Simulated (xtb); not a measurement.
xtb was given this input:
```
$ xtb mol.xyz --gfn 1 --uhf 2 --vomega --json

# file mol.xyz
3

C     -0.00086561     0.10089553     0.01170220
H     -0.97847113    -0.31231328    -0.02467531
H      0.98366479    -0.29305989    -0.04553788
```

Task: What does this run give for the vertical ionisation energy (with the method's empirical shift), vertical electron affinity (with the method's empirical shift)?

Result: 
```
Item                                                              Result
--------------------------------------------------------------  --------
vertical ionisation energy (with the method's empirical shift)  10.88 eV
vertical electron affinity (with the method's empirical shift)   0.66 eV
```
